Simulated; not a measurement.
Born–Oppenheimer molecular dynamics of CH5BClFOSi (11 atoms, charge 0, multiplicity 1). It starts from a relaxed structure.

These are results of RKS B3LYP-D4/STO-3G, not measurements.

```json
{
 "ensemble": "NVE (velocity Verlet)",
 "time step": "0.5 fs",
 "steps asked": "266",
 "starting velocities drawn for": "300 K",
 "masses": "H 3.016 u",
 "seed": "745987"
}
```

First frame:

```xyz
11
Properties=species:S:1:pos:R:3
F -2.397 -0.939 1.663
C -1.535 -0.207 0.835
O -0.744 -1.188 0.093
Si 0.386 -0.406 -0.953
B 1.780 0.605 0.021
Cl 3.097 1.420 -0.860
H -2.142 0.454 0.143
H -0.887 0.473 1.468
H -0.304 0.494 -1.863
H 0.984 -1.479 -1.717
H 1.827 0.715 1.191
```

Task: What does the run give?

Result: All steps were run.

| Property | Result |
| --- | --- |
| steps done | 266 |
| time covered | 133 fs |
| mean temperature over the second half | 157 K |
| spread of the potential energy over the second half | 3.2 meV per atom |
| mean potential energy of the second half above the start | 15.2 meV per atom |

The conserved energy stayed within 0.071 meV per atom of its start (net change 0.017 meV per atom), so the integration is sound. Over the second half the temperature averaged 0.52 of the 300 K drawn at the start: a run that starts near a minimum puts about half its kinetic energy into the potential. A run of 0.13 ps of so small a system gives no equilibrium averages. Limits of this set-up: minimal basis.

Task: What happens to the structure?

Result: The same pairs are bonded in the first frame and the last. Pairs count as bonded within 1.25 times the sum of covalent radii (0.12 Å more for H–H). The details hang on the random start.

Task: How do temperature and energy run in time?

Result: 
| time (fs) | T (K) | potential energy less start (eV) | conserved less start (meV/atom) |
| --- | --- | --- | --- |
| 0 | 300 | 0.000 | 0.00 |
| 11 | 104 | 0.229 | 0.04 |
| 22 | 132 | 0.195 | 0.05 |
| 33 | 169 | 0.153 | 0.02 |
| 44 | 141 | 0.186 | 0.03 |
| 55 | 175 | 0.146 | 0.04 |
| 66 | 114 | 0.217 | 0.03 |
| 77 | 189 | 0.129 | 0.04 |
| 88 | 161 | 0.162 | 0.04 |
| 99 | 131 | 0.197 | 0.02 |
| 110 | 138 | 0.188 | 0.05 |
| 121 | 146 | 0.180 | 0.06 |
| 132 | 174 | 0.147 | 0.03 |

Run time: 8.9 min on 1 thread of Arm Neoverse V1, with other jobs on the host, peak memory 0.1 GiB.
